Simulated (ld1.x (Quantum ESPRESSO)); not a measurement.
**Pseudopotential generation for Cm: ultrasoft, PBE, scalar-relativistic.**

```json
{
 "Element": "curium",
 "Generator": "ld1.x (Quantum ESPRESSO) 7.5",
 "Type": "ultrasoft",
 "Functional": "PBE",
 "Relativity": "scalar-relativistic",
 "Frozen core": "[Rn]",
 "Valence charge": "10",
 "Reference configuration": "5f6 6d2 7s2 7p0",
 "Partial waves": "7s (bound): rcut 2.15, rcutus 2.95 bohr; 7s channel at 3.45 Ry: rcut 2.15, rcutus 2.95 bohr; 7p (bound, empty): rcut 3.30, rcutus 3.50 bohr; 7p channel at 0.65 Ry: rcut 3.30, rcutus 3.50 bohr; 6d (bound): rcut 2.50, rcutus 3.30 bohr; 6d channel at 0.5 Ry: rcut 2.50, rcutus 3.30 bohr; 5f (bound): rcut 1.45, rcutus 1.60 bohr; 5f channel at 0.75 Ry: rcut 1.45, rcutus 1.60 bohr",
 "Local potential": "all-electron potential smoothed inside 1.25 bohr (lloc = -1)",
 "Core correction": "none",
 "Augmentation charge": "built from norm-conserving waves at rcut, not smoothed further"
}
```

All-electron outer shells of the reference configuration (PBE, scalar-relativistic, ld1.x):

```csv
shell,level (eV),outermost node (bohr),outermost maximum (bohr)
6s,-59.31,0.71,1.22
6p,-28.36,0.81,1.47
5f,-10.59,0.40,0.90
7s,-4.94,1.58,3.15
6d,-2.87,0.97,2.14
7p,-1.19,2.01,4.59
```

(1) Does this generation succeed?

Results:

(1) No. ld1.x (Quantum ESPRESSO) 7.5 stopped with "chargeps: negative rho": the pseudo-density turned negative during the self-consistent test, most likely because a state had been found with a wrong node count and its wave set to zero before. Before that it printed "Warning: n=1, l=0 expected 0 nodes, found 1".

Time and hardware: the run behind this lasted 2.2 s of wall time on one thread (processor not recorded).
